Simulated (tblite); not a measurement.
All values are computed: GFN2-xTB (tblite) harmonic vibrations without scaling, gas phase. Errors from tens to a few hundred cm⁻¹ against measured bands are possible. Modes of hydrogen on silicon can be 10 to 20 % off. One conformer each. Thermal functions are those of the rigid rotor and harmonic oscillator, without mixing of conformers.

Problem. Order these by their zero-point energy, highest first (kJ/mol).
A. `[SiH]1(CCCC1)F`
B. `C=C/C=N/N`
C. `C[Si@H]1C[C@@H](F)C1`
D. `C[C@@H]1[SiH2]C[C@@H]1F`

Solution. A (320.5), C (311.4), D (308.5), B (229.0).

| SMILES | atoms | mass (u) | symmetry number | modes under 300 cm⁻¹ | ZPE (kJ/mol) | S translation (J/(mol K)) | S rotation | S vibration | S | Cp |
| --- | --- | --- | --- | --- | --- | --- | --- | --- | --- | --- |
| F[SiH]1CCCC1 | 15 | 104.05 | 1 | 4 | 320.5 | 158.5 | 108.6 | 34.3 | 301.5 | 81.4 |
| C[Si@H]1C[C@@H](F)C1 | 15 | 104.05 | 1 | 4 | 311.4 | 158.5 | 109.7 | 48.8 | 317.0 | 90.5 |
| C[C@@H]1[SiH2]C[C@@H]1F | 15 | 104.05 | 1 | 4 | 308.5 | 158.5 | 108.9 | 37.4 | 304.8 | 88.6 |
| C=C/C=N/N | 11 | 70.05 | 1 | 3 | 229.0 | 153.6 | 99.4 | 23.1 | 276.1 | 70.3 |

Entropies and Cp are for 200 K and 1 bar.

Run times: of two of the runs behind this (GFN2-xTB harmonic vibrations; inputs of 15 atoms), the shorter took 0.66 s of wall time and the longer 0.81 s, on one thread of Arm Neoverse N1 or Intel Xeon at 2.7 GHz. The hosts were shared with other jobs.
